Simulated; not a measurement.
Bh4+, configuration [Rn] 5f14 6d3.

Calculated with a radial shooting solver on a logarithmic mesh with Libxc functionals: Dirac Kohn-Sham, BLYP, spin-unpolarised, spherical densities, finite nucleus; open shells fill j = l - 1/2 first; Fermi nuclear charge, rms radius 5.97 fm (estimated from 0.836 A^(1/3) + 0.57 fm).

Energy parts (hartree):
| part | energy |
|---|---|
| total | -41791.1190 |
| kinetic | 56863.3519 |
| electron-nucleus | -112998.8854 |
| Hartree | 14985.5003 |
| exchange-correlation | -641.0859 |

Orbitals (lengths in bohr, moments of r in powers of bohr; <r^-3> diverges for s and p1/2; r(90%) holds 90 % of the orbital's charge):
| orbital | occ. | eigenvalue (hartree) | <r^4> | r(90%) | <r> | <r^-3> | small-component weight |
|---|---|---|---|---|---|---|---|
| 1s1/2 | 2 | -6221.667 | 8.337e-08 | 0.0202 | 0.01070 | - | 1.83e-01 |
| 2s1/2 | 2 | -1237.608 | 0.00001033 | 0.0706 | 0.04394 | - | 4.47e-02 |
| 2p1/2 | 2 | -1203.108 | 5.526e-06 | 0.0600 | 0.03454 | - | 4.52e-02 |
| 2p3/2 | 4 | -894.6985 | 0.00001445 | 0.0767 | 0.04705 | 62100 | 3.52e-02 |
| 3s1/2 | 2 | -328.1039 | 0.0003693 | 0.172 | 0.1157 | - | 1.56e-02 |
| 3p1/2 | 2 | -311.5032 | 0.0003014 | 0.164 | 0.1074 | - | 1.57e-02 |
| 3p3/2 | 4 | -237.7271 | 0.0006032 | 0.195 | 0.1297 | 16500 | 1.27e-02 |
| 3d3/2 | 4 | -211.6725 | 0.0003668 | 0.173 | 0.1108 | 2981 | 1.26e-02 |
| 3d5/2 | 6 | -198.3549 | 0.0004400 | 0.181 | 0.1171 | 2063 | 1.20e-02 |
| 4s1/2 | 2 | -92.07537 | 0.007022 | 0.357 | 0.2487 | - | 6.01e-03 |
| 4p1/2 | 2 | -84.09604 | 0.006841 | 0.355 | 0.2446 | - | 5.92e-03 |
| 4p3/2 | 4 | -63.47391 | 0.01250 | 0.412 | 0.2860 | 4726 | 4.79e-03 |
| 4d3/2 | 4 | -50.98570 | 0.01207 | 0.411 | 0.2780 | 827.4 | 4.56e-03 |
| 4d5/2 | 6 | -47.49895 | 0.01404 | 0.426 | 0.2894 | 553.5 | 4.32e-03 |
| 4f5/2 | 6 | -31.06208 | 0.01203 | 0.412 | 0.2696 | 148.0 | 3.97e-03 |
| 4f7/2 | 8 | -30.05698 | 0.01291 | 0.419 | 0.2749 | 135.3 | 3.87e-03 |
| 5s1/2 | 2 | -23.68593 | 0.1066 | 0.700 | 0.4972 | - | 2.20e-03 |
| 5p1/2 | 2 | -20.22496 | 0.1188 | 0.721 | 0.5078 | - | 2.09e-03 |
| 5p3/2 | 4 | -14.55033 | 0.2190 | 0.839 | 0.5919 | 1291 | 1.64e-03 |
| 5d3/2 | 4 | -9.49898 | 0.3087 | 0.917 | 0.6344 | 199.8 | 1.40e-03 |
| 5d5/2 | 6 | -8.67707 | 0.3648 | 0.956 | 0.6612 | 130.7 | 1.31e-03 |
| 5f5/2 | 6 | -2.89029 | 1.108 | 1.26 | 0.8187 | 23.16 | 8.59e-04 |
| 5f7/2 | 8 | -2.73947 | 1.241 | 1.29 | 0.8402 | 20.65 | 8.21e-04 |
| 6s1/2 | 2 | -5.04964 | 2.162 | 1.49 | 1.053 | - | 5.91e-04 |
| 6p1/2 | 2 | -3.90206 | 3.068 | 1.63 | 1.140 | - | 5.02e-04 |
| 6p3/2 | 4 | -2.86379 | 6.530 | 1.97 | 1.376 | 221.3 | 3.44e-04 |
| 6d3/2 | 3 | -1.58248 | 20.25 | 2.63 | 1.788 | 21.31 | 1.96e-04 |
| 6d5/2 | 0 | -1.49698 | 24.48 | 2.76 | 1.878 | 13.48 | 1.77e-04 |
| 6f5/2 | 0 | -0.65352 | 268.2 | 5.03 | 3.444 | 0.7823 | 4.82e-05 |
| 6f7/2 | 0 | -0.64846 | 279.2 | 5.08 | 3.484 | 0.7385 | 4.80e-05 |
| 7s1/2 | 0 | -1.49952 | 55.80 | 3.36 | 2.391 | - | 1.22e-04 |
| 7p1/2 | 0 | -1.21275 | 90.88 | 3.80 | 2.697 | - | 9.75e-05 |
| 7p3/2 | 0 | -1.03153 | 159.3 | 4.36 | 3.117 | 42.28 | 7.77e-05 |

The highest occupied level is 6d3/2 at -43.062 eV. The density falls to 0.001 e/bohr^3 at r = 3.39 bohr.

Time and hardware: the run behind this took 0.18 s of wall time on one thread (processor not recorded).
